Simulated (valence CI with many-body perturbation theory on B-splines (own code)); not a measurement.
**Which ion has this spectrum?**

A relativistic CI+MBPT calculation for an atom or ion with 5 electrons gives these levels (× 10³ cm⁻¹):

```tsv
J	Parity	E	g
1/2	odd	0.00	0.56
1/2	even	3737.1	1.93
3/2	odd	47592	1.27
3/2	even	50221	1.58
5/2	even	50558	1.26
3/2	even	51523	0.95
1/2	even	51541	1.28
3/2	odd	55316	1.27
5/2	even	97980	1.39
1/2	even	99333	1.89
3/2	even	99341	1.14
3/2	odd	102259	1.41
5/2	odd	102402	1.13
1/2	odd	103160	0.56
```

The energies are calculated, and their last digits are not significant.

(1) Which is it?
A. Bk92+
B. Cm91+
C. Es94+
D. No97+

Results:

(1) C. Es94+, ground level (2s^2 2p1/2) J=1/2.

Time and hardware: a run of the calculation behind this took 1.7 min (wall time) on one thread of Arm Neoverse V2. The host was shared, so the time is rough.
